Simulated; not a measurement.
Program: an electronic-structure code.

Input file:

```yaml
crystal:
  periodic: [false, false, false]
  atoms:
    - { symbol: Al, position_ang: [0.11, -0.348, -0.0946] }
    - { symbol: "N", position_ang: [-0.5479, 1.7254, 0.4363] }
    - { symbol: C, position_ang: [-0.1689, -1.4201, 1.5487] }
    - { symbol: C, position_ang: [-0.0351, -0.5275, -2.062] }
    - { symbol: H, position_ang: [0.7853, 1.7134, 0.4924] }
    - { symbol: Cl, position_ang: [2.3448, 0.9327, 0.2861] }
    - { symbol: H, position_ang: [-0.7913, 2.4293, -0.2467] }
    - { symbol: H, position_ang: [-0.8748, 2.0116, 1.349] }
    - { symbol: H, position_ang: [-1.2013, -1.3735, 1.9054] }
    - { symbol: H, position_ang: [0.0816, -2.4801, 1.4509] }
    - { symbol: H, position_ang: [0.4595, -1.0211, 2.352] }
    - { symbol: H, position_ang: [-1.0658, -0.4968, -2.4253] }
    - { symbol: H, position_ang: [0.4078, -1.4485, -2.4522] }
    - { symbol: H, position_ang: [0.4961, 0.3032, -2.54] }
magnetization:
  spin_polarized: true
basis:
  gaussian: { orbitals: STO-3G }
hamiltonian:
  xc: pbe0
md:
  timestep: 0.5
  n_steps: 25
  ensemble: nvt
  temperature: 600.0
  initial_velocities: maxwell_boltzmann
  seed: 564486
```

Command:

```bash
$ dft run input.yaml --threads 1 --pin off --max-ram 2048MiB --backend cpu --events-out ev --progress --plain --runs-dir out
```

Q: Does this input run?

A: The program refused the input.

```
Error: YAML parse error: error: line 27 column 13: unknown variant `nvt`, expected one of nve, nve_milne, nvt_langevin, nvt_nose_hoover, npt_langevin
  --> <input>:27:13
   |
25 |   timestep: 0.5
26 |   n_steps: 25
27 |   ensemble: nvt
   |             ^ unknown variant `nvt`, expected one of nve, nve_milne, nvt_langevin, nvt_nose_hoover, npt_langevin
28 |   temperature: 600.0
29 |   initial_velocities: maxwell_boltzmann
```

The PBE0/STO-3G dynamics run behind this (14 atoms in its input) lasted 0.02 s of wall time on one thread of Arm Neoverse V2. The host was shared, so the time is rough. The program was a development build.
